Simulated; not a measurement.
`[CH3][Zn][O][Si](C)(C)C` + CH₃OH → `C[O][Zn][CH3]` + `C[Si](C)(C)O`  (ligand exchange at a Zn–O bond)

Gas-phase electronic energies from the program, PBE0-D4/def2-TZVP geometries. CBS: MP2 limit from def2 TZ/QZ plus the TZ coupled-cluster correction, frozen cores. This one scheme is used for every species. DFT in def2-TZVPP. Scalar relativity is left out up to krypton. One conformer a species, not always the lowest.

(1) Is it downhill or uphill in electronic energy at CCSD(T)/CBS, and by how much? (Best estimate.)

(2) What do these levels give: revPBE-D4, BLYP-D4, B97M-V, r2SCAN0-D4, ωB97X-V, ωB97M-V, B2PLYP, PBE-QIDH, revPBE, CCSD(T)/def2-SVP, HF/def2-QZVPP, MP2/CBS(def2)? (Estimate.)

Largest T1 diagnostic among the species: 0.015.

Results:

(1) Computed: Uphill: ΔE = +0.36 eV.

(2) Computed: revPBE-D4 0.28, BLYP-D4 0.29, B97M-V 0.31, r2SCAN0-D4 0.33, ωB97X-V 0.32, ωB97M-V 0.32, B2PLYP 0.31, PBE-QIDH 0.34, revPBE 0.24, CCSD(T)/def2-SVP 0.42, HF/def2-QZVPP 0.38, MP2/CBS(def2) 0.36 eV.

Leaving LDA and LC-ωPBE aside and taking each functional with its dispersion term where it has one, the values, not all of them listed here, spread over 0.10 eV, from PBE-D4 to BHLYP-D4. The D4 term adds +0.04 eV with B3LYP and +0.03 eV with PBE0; it sums over pairs of atoms, weighted by their polarisabilities, and B3LYP, whose exchange is more repulsive, gets the larger term. From BLYP to BHLYP (50 % exact exchange), in def2-TZVPP and without D4, ΔE moves by +0.08 eV.

B3LYP here is the variant with VWN-RPA as its local correlation; programs differ in this.

Wall-clock times of runs on species here (6 to 19 atoms): PBE-D4/def2-TZVPP single point (4 runs), 1.4 to 8 s each on 2 threads, plus one NVIDIA H100 GPU for one of the runs; PBE0-D4/def2-TZVP vibrational analysis (3 runs), 29 s to 2 min each on 2 threads, plus one NVIDIA H100 GPU for 2 of the runs. The processor was AMD EPYC 7R13 (where recorded). Some hosts and some GPUs were shared, so the times are rough. The program was a development build.
